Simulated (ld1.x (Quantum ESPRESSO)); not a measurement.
# PBEsol TM dataset for iron (Fe), scalar-relativistic all-electron reference.

| Quantity | Value |
| --- | --- |
| Element | Fe |
| Generator | ld1.x (Quantum ESPRESSO) 7.5 |
| Type | norm-conserving Troullier–Martins (Kleinman–Bylander form) |
| Functional | PBEsol |
| Relativity | scalar-relativistic |
| Frozen core | [Ne] 3s2 |
| Valence charge | 14 |
| Reference configuration | 3p6 3d6 4s2 4p0 |
| Partial waves | 3p (bound): rc 0.95 bohr; 3d (bound): rc 1.15 bohr; 4s (bound): rc 1.75 bohr |
| Local potential | the s channel |
| Core correction | none |

All-electron outer shells of the reference configuration (PBEsol, scalar-relativistic, ld1.x):

```
shell  level (eV)  outermost node (bohr)  outermost maximum (bohr)
   2p     -697.99                      –                      0.18
   3s      -93.77                   0.33                      0.70
   3p      -59.92                   0.30                      0.72
   3d       -7.53                      –                      0.71
   4s       -5.31                   1.00                      2.41
   4p       -1.30                   1.10                      3.29
```

(1) Estimate the cutoffs (Ry, on a coarse ladder) from which the occupation-weighted sum of valence levels, in a spherical-Bessel basis at the reference potential, stays within 10 and 1 mRy of its value at 400 Ry.

(2) Does the potential have ghost states?

(3) Tests: 3p6 3d6 4s1 4p0; 3p6 3d6 4s0 4p0; 3p6 3d5 4s0 4p0; 3p6 3d7 4s0 4p0; 3p6 3d5 4s2 4p1; 3p6 3d4 4s0 4p0; 3p6 3d6 4s0 4p1. Which has the largest error in its energy relative to the reference configuration, and how large is it?

Answers

(1) 160 Ry and 260 Ry.

(2) No extra level below or beside the all-electron valence levels (p, d, s, f tested).

(3) 3p6 3d4 4s0 4p0, with -1128 meV (all-electron minus pseudo) on +112.10 eV.

Time and hardware: the run behind this took 2.4 s of wall time on one thread (processor not recorded).
